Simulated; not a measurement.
C3H8OSi2, SMILES O[Si@@H]1CC=C[SiH2]1.

Geometry: B3LYP-D3(BJ)/def2-SVP. The structure was generated by enumeration; whether it is a known compound was not checked. The values are those of a single conformer.

Two levels are set side by side: PBE/def2-SVPD and PBE0/def2-SVPD. Energy differences of separate SCF runs at the same geometry; the states with an electron removed or added have multiplicity 2 and 2. Differences are taken from unrounded values.

```csv
quantity,PBE0,PBE,PBE minus PBE0
vertical ionisation energy (eV),9.20,8.87,-0.33
vertical singlet–triplet gap (eV),4.03,4.15,0.12
```
